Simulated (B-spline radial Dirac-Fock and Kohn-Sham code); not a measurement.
## Lℓ (L3-M1) energies across the elements Bi to Th

Model: Dirac-Fock (average of configuration) total-energy differences with a finite nucleus, the Breit interaction including its frequency dependence, and self-energy and vacuum-polarisation corrections. Program: an atomic code on a B-spline grid. Free neutral atoms. Correlation energy is missing from these numbers.

The screening constant σ is defined by E = 0.1389·Ry·(Z − σ)², the hydrogen-like form of Moseley's law.

```tsv
Z	element	computed (eV)	tabulated (eV)	√E	σ
83	Bi	9411.6	9419.5	97.01	12.43
84	Po	9648.5	9658.0	98.23	12.54
85	At	9887.3	9897.0	99.43	12.67
86	Rn	10128.1	10137.0	100.64	12.79
87	Fr	?	?	?	?
88	Ra	10615.0	10622.0	103.03	13.05
89	Ac	10860.9	10871.0	104.22	13.19
90	Th	11108.6	11118.0	105.40	13.33
```

Question: Estimate the missing row, Fr.

Answer: Computed 10370.7 eV, tabulated 10381.0 eV, √E = 101.84, σ = 12.92.

Tabulated energies: xraylib 4.2 line table, elements in their standard states.
